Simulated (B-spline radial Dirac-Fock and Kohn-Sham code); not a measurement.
Z = 115 (moscovium), transition energy 1130 keV. Calculated with a B-spline atomic structure program, using a Dirac-Hartree-Slater potential of the neutral atom with a Latter tail (no hole, which puts coefficients of high multipoles low close above an edge), finite nucleus with surface currents. Subshells that would emit electrons below 1 keV are left out, and so is internal pair formation.

Q: A pure transition shows α(K) = 0.00585, L1/L2 = 3.72 and L1/L3 = 22.4. What is its multipolarity?
A. E1
B. E2
C. M2
D. M4
E. E4
F. M1
G. M3
H. E3

A: A. For comparison, α(K), L1/L2, L1/L3 are E2 0.0229, 1.19, 22.4; E3 0.0485, 0.797, 22.9; E4 0.0824, 0.631, 18.7; M1 0.156, 3.90, 710; M2 0.279, 3.69, 110; M3 0.369, 2.98, 23.1; M4 0.489, 2.47, 9.34.
